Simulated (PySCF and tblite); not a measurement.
Values are calculated unless marked as measured or tabulated.
Molecule: C₆H₁₁N, numbered as in [CH3:1]/[CH:2]=[C:3]1/[CH2:4][CH2:5][NH:6][CH2:7]1; H are named by their carrier, a and b as at the first point (Å):

```
C1       2.638    0.145   -0.066
C2       1.321    0.725   -0.470
C3       0.131    0.237   -0.162
C4      -1.197    0.828   -0.561
C5      -2.179    0.036    0.308
N6      -1.605   -1.310    0.473
C7      -0.172   -1.000    0.651
H1a      3.196    0.868    0.530
H1b      3.235   -0.082   -0.950
H1c      2.514   -0.763    0.517
H2       1.380    1.629   -1.063
H4a     -1.249    1.901   -0.387
H4b     -1.390    0.646   -1.624
H5a     -2.254    0.494    1.300
H5b     -3.180   -0.031   -0.118
H6      -1.613   -1.643   -0.493
H7a      0.002   -0.796    1.715
H7b      0.435   -1.861    0.370
```

The mean out-of-plane torsion at N6 (0° is planar) is held and the rest relaxed at GFN2-xTB. Energies: PBE0/pcSseg-1 + D3(BJ), IEF-PCM dichloromethane. Couplings: B3LYP/6-31G* with H pcJ-1 N pcJ-1, gas phase, for ¹H, ¹⁵N. (tblite 0.8, PySCF 2.14.)

Question: How do the most sensitive couplings change along the out-of-plane angle?

Answer: 
```
out-of-plane angle °  ¹J(N6,H6)  ³J(H5a,H6)  ³J(H6,H7a)  ³J(H6,H7b)  ³J(H5b,H6)  ²J(N6,H7b)  ²J(N6,H5b)
                 -46      -52.8        14.8        13.9         6.6         4.7        -1.9        -2.7
                 -28      -82.4        11.4         9.7         9.3         7.9         0.2        -0.1
                   0     -103.4        -1.9        -1.7         1.4         2.9        -1.2        -1.0
                  28      -78.9         2.9         5.0        -0.4         0.2        -5.5        -4.7
                  45      -54.1         7.2         9.7         0.2         0.2        -6.6        -6.1
```
Values in Hz.

Question: Set ³J(H5a,H6) against its H–C–N–H torsion.

Answer: 36°: 7.2 Hz, 55°: 2.9 Hz, 86°: -1.9 Hz, 144°: 11.4 Hz, 178°: 14.8 Hz.

Timing: the calculation behind this (18 atoms in its input) took 5.1 min of wall time on one thread of Intel Xeon 6975P-C, with a peak memory of 1.1 GiB. The host was shared, so the time is rough.
